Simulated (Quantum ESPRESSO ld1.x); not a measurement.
Values are calculated unless marked as measured or tabulated.
Input file for ld1.x (Quantum ESPRESSO 7.5):

```
 &input
    atom='Am',
    iswitch=1,
    rel=0,
    dft='SLA-VWN',
    config='[Rn] 5f6 7s0 6d0',
    relpert=.true.,
    verbosity='high',
    prefix='ld1',
    max_out_wfc=37,
    file_charge='ld1.rho',
 /
```

Command: `OMP_NUM_THREADS=1 ld1.x < ld1.in > ld1.out`

Output:

```
     Program LD1 v.7.5 starts

     --------------------------- All-electron run ----------------------------

     atomic number is 95.00
     dft =SLA-VWN   lsd =0 sic =0 latt =0  beta=0.20 tr2=1.0E-14
     Exchange-correlation= SLA-VWN
                           (   1   2   0   0   0   0   0)
     mesh =2021 r(mesh) = 100.09534 a.u. xmin = -7.00 dx = 0.00800
     1 Ry =  13.60569312 eV, c = 137.03599908

     n l     nl                  e(Ry)          e(Ha)          e(eV)
     1 0     1S 1( 2.00)   -7889.860778768   -3944.930389384-107347.0245391
                  -E_vel      5339.2894      2669.6447     72644.7334
                  -E_Dar     -4273.3977     -2136.6989    -58142.5380
     2 0     2S 1( 2.00)   -1379.028441458    -689.514220729 -18762.6377824
                  -E_vel       774.6462       387.3231     10539.5990
                  -E_Dar      -481.0359      -240.5180     -6544.8271
     2 1     2P 1( 6.00)   -1336.067448663    -668.033724331 -18178.1236981
                  -E_vel       132.1097        66.0548      1797.4440
                  -E_Dar         1.1965         0.5983        16.2797
                  -E_S-O       -77.0344       -38.5172     -1048.1064
     3 0     3S 1( 2.00)    -352.515216015    -176.257608008  -4796.2138503
                  -E_vel       191.6592        95.8296      2607.6566
                  -E_Dar      -111.9021       -55.9510     -1522.5055
     3 1     3P 1( 6.00)    -331.283635348    -165.641817674  -4507.3434792
                  -E_vel        41.1895        20.5947       560.4114
                  -E_Dar         0.2777         0.1388         3.7780
                  -E_S-O       -17.5208        -8.7604      -238.3821
     4 0     4S 1( 2.00)     -91.664818589     -45.832409294  -1247.1633919
                  -E_vel        53.1181        26.5590       722.7081
                  -E_Dar       -30.3557       -15.1778      -413.0098
     4 1     4P 1( 6.00)     -81.751557778     -40.875778889  -1112.2866075
                  -E_vel        11.8339         5.9170       161.0089
                  -E_Dar         0.0729         0.0364         0.9916
                  -E_S-O        -4.5851        -2.2925       -62.3832
     3 2     3D 1(10.00)    -291.488637115    -145.744318558  -3965.9049454
                  -E_vel        12.6596         6.3298       172.2421
                  -E_Dar         0.1953         0.0976         2.6566
                  -E_S-O        -2.9473        -1.4736       -40.0998
     5 0     5S 1( 2.00)     -21.436861852     -10.718430926   -291.6633639
                  -E_vel        14.1031         7.0515       191.8821
                  -E_Dar        -8.0006        -4.0003      -108.8543
     5 1     5P 1( 6.00)     -17.512545475      -8.756272738   -238.2703195
                  -E_vel         3.0126         1.5063        40.9880
                  -E_Dar         0.0177         0.0088         0.2406
                  -E_S-O        -1.1328        -0.5664       -15.4131
     4 2     4D 1(10.00)     -63.201761215     -31.600880608   -859.9037679
                  -E_vel         3.9278         1.9639        53.4407
                  -E_Dar         0.0468         0.0234         0.6363
                  -E_S-O        -0.7068        -0.3534        -9.6171
     6 0     6S 1( 2.00)      -4.517099868      -2.258549934    -61.4582746
                  -E_vel         2.7127         1.3563        36.9078
                  -E_Dar        -1.5356        -0.7678       -20.8927
     5 2     5D 1(10.00)     -10.603647178      -5.301823589   -144.2699695
                  -E_vel         0.8701         0.4351        11.8389
                  -E_Dar         0.0094         0.0047         0.1277
                  -E_S-O        -0.1460        -0.0730        -1.9864
     4 3     4F 1(14.00)     -37.391974920     -18.695987460   -508.7437360
                  -E_vel         1.1336         0.5668        15.4240
                  -E_Dar         0.0261         0.0131         0.3553
                  -E_S-O        -0.1505        -0.0752        -2.0474
     6 1     6P 1( 6.00)      -3.399332288      -1.699666144    -46.2502719
                  -E_vel         0.4968         0.2484         6.7594
                  -E_Dar         0.0029         0.0014         0.0391
                  -E_S-O        -0.1853        -0.0927        -2.5214
     5 3     5F 1( 6.00)      -2.688783871      -1.344391935    -36.5827682
                  -E_vel         0.1419         0.0709         1.9303
                  -E_Dar         0.0027         0.0014         0.0371
                  -E_S-O        -0.0163        -0.0082        -0.2219
     7 0     7S 1( 0.00)      -1.458597052      -0.729298526    -19.8452239
                  -E_vel         0.5590         0.2795         7.6059
                  -E_Dar        -0.3163        -0.1582        -4.3036
     6 2     6D 1( 0.00)      -1.782930868      -0.891465434    -24.2580103
                  -E_vel         0.0895         0.0448         1.2181
                  -E_Dar         0.0009         0.0005         0.0128
                  -E_S-O        -0.0148        -0.0074        -0.2014

     relativistic eigenvalues in first order perturbation theory

     n l j   nl                  e(Ry)          e(Ha)          e(eV)
     1 0 0.5 1S 1          -8955.752480771   -4477.876240386-121849.2199389
     2 0 0.5 2S 1          -1672.638763745    -836.319381872 -22757.4097251
     2 1 0.5 2P 1          -1623.442474976    -811.721237488 -22088.0601174
     2 1 1.5 2P 1          -1392.339286185    -696.169643092 -18943.7410509
     3 0 0.5 3S 1           -432.272350219    -216.136175110  -5881.3649426
     3 1 0.5 3P 1           -407.792320465    -203.896160233  -5548.2971702
     3 1 1.5 3P 1           -355.230031420    -177.615015710  -4833.1507956
     4 0 0.5 4S 1           -114.427221848     -57.213610924  -1556.8616654
     4 1 0.5 4P 1           -102.828542706     -51.414271353  -1399.0535963
     4 1 1.5 4P 1            -89.073292093     -44.536646046  -1211.9038777
     3 2 1.5 3D 1           -313.185286792    -156.592643396  -4261.1029027
     3 2 2.5 3D 1           -298.448899367    -149.224449684  -4060.6041377
     5 0 0.5 5S 1            -27.539294059     -13.769647030   -374.6911838
     5 1 0.5 5P 1            -22.808473727     -11.404236863   -310.3250941
     5 1 1.5 5P 1            -19.409943871      -9.704971936   -264.0857398
     4 2 1.5 4D 1            -69.296873944     -34.648436972   -942.8320013
     4 2 2.5 4D 1            -65.762663038     -32.881331519   -894.7466122
     6 0 0.5 6S 1             -5.694186202      -2.847093101    -77.4733500
     5 2 1.5 5D 1            -11.921161384      -5.960580692   -162.1956635
     5 2 2.5 5D 1            -11.191188685      -5.595594342   -152.2638789
     4 3 2.5 4F 1            -39.153648383     -19.576824192   -532.7125245
     4 3 3.5 4F 1            -38.100300260     -19.050150130   -518.3809932
     6 1 0.5 6P 1             -4.269654871      -2.134827435    -58.0916139
     6 1 1.5 6P 1             -3.713691942      -1.856845971    -50.5273529
     5 3 2.5 5F 1             -2.898629404      -1.449314702    -39.4378621
     5 3 3.5 5F 1             -2.784450996      -1.392225498    -37.8843858
     7 0 0.5 7S 1             -1.701313114      -0.850656557    -23.1475441
     6 2 1.5 6D 1             -1.917794333      -0.958897166    -26.0929212
     6 2 2.5 6D 1             -1.843799034      -0.921899517    -25.0861638

     final scf error:  6.2E-15 reached in  29 iterations

     Etot =  -55376.074883 Ry,  -27688.037441 Ha, -753429.881211 eV

     Ekin =   55361.225985 Ry,   27680.612993 Ha,  753227.851668 eV
     Encl = -131221.027875 Ry,  -65610.513938 Ha,-1785353.036555 eV
     Eh   =   21378.782835 Ry,   10689.391417 Ha,  290873.158596 eV
     Exc  =    -895.055828 Ry,    -447.527914 Ha,  -12177.854920 eV

     normalization and overlap integrals

     s(1S/1S) =  1.000000  <r> =   0.0159  <r2> =    0.0003  r(max) =   0.0106
     s(1S/2S) = -0.000000
     s(1S/3S) =  0.000000
     s(1S/4S) = -0.000000
     s(1S/5S) = -0.000000
     s(1S/6S) = -0.000000
     s(1S/7S) = -0.000000
     s(2S/2S) =  1.000000  <r> =   0.0665  <r2> =    0.0052  r(max) =   0.0569
     s(2S/3S) = -0.000000
     s(2S/4S) = -0.000000
     s(2S/5S) =  0.000000
     s(2S/6S) =  0.000000
     s(2S/7S) = -0.000000
     s(2P/2P) =  1.000000  <r> =   0.0561  <r2> =    0.0038  r(max) =   0.0441
     s(2P/3P) = -0.000000
     s(2P/4P) =  0.000000
     s(2P/5P) = -0.000000
     s(2P/6P) = -0.000000
     s(3S/3S) =  1.000000  <r> =   0.1653  <r2> =    0.0311  r(max) =   0.1548
     s(3S/4S) = -0.000000
     s(3S/5S) =  0.000000
     s(3S/6S) = -0.000000
     s(3S/7S) = -0.000000
     s(3P/3P) =  1.000000  <r> =   0.1566  <r2> =    0.0283  r(max) =   0.1440
     s(3P/4P) =  0.000000
     s(3P/5P) =  0.000000
     s(3P/6P) =  0.000000
     s(4S/4S) =  1.000000  <r> =   0.3509  <r2> =    0.1384  r(max) =   0.3363
     s(4S/5S) = -0.000000
     s(4S/6S) = -0.000000
     s(4S/7S) = -0.000000
     s(4P/4P) =  1.000000  <r> =   0.3497  <r2> =    0.1384  r(max) =   0.3309
     s(4P/5P) = -0.000000
     s(4P/6P) = -0.000000
     s(3D/3D) =  1.000000  <r> =   0.1355  <r2> =    0.0213  r(max) =   0.1124
     s(3D/4D) = -0.000000
     s(3D/5D) =  0.000000
     s(3D/6D) = -0.000000
     s(5S/5S) =  1.000000  <r> =   0.7169  <r2> =    0.5736  r(max) =   0.6799
     s(5S/6S) = -0.000000
     s(5S/7S) = -0.000000
     s(5P/5P) =  1.000000  <r> =   0.7451  <r2> =    0.6225  r(max) =   0.7020
     s(5P/6P) = -0.000000
     s(4D/4D) =  1.000000  <r> =   0.3445  <r2> =    0.1361  r(max) =   0.3179
     s(4D/5D) =  0.000000
     s(4D/6D) =  0.000000
     s(6S/6S) =  1.000000  <r> =   1.5878  <r2> =    2.8085  r(max) =   1.4537
     s(6S/7S) = -0.000000
     s(5D/5D) =  1.000000  <r> =   0.8218  <r2> =    0.7658  r(max) =   0.7484
     s(5D/6D) =  0.000000
     s(4F/4F) =  1.000000  <r> =   0.3287  <r2> =    0.1256  r(max) =   0.2688
     s(4F/5F) = -0.000000
     s(6P/6P) =  1.000000  <r> =   1.7652  <r2> =    3.4855  r(max) =   1.5874
     s(5F/5F) =  1.000000  <r> =   1.1435  <r2> =    1.5613  r(max) =   0.8995
     s(7S/7S) =  1.000000  <r> =   3.4757  <r2> =   13.3944  r(max) =   3.2613
     s(6D/6D) =  1.000000  <r> =   2.3547  <r2> =    6.2634  r(max) =   2.0342

     ------------------------ End of All-electron run ------------------------
```

Run on one thread of a shared host, so times are rough (Intel(R) Xeon(R) Processor @ 2.60GHz): 0.52 s of CPU time, 0.89 s wall, 29 iterations on 2021 mesh points.
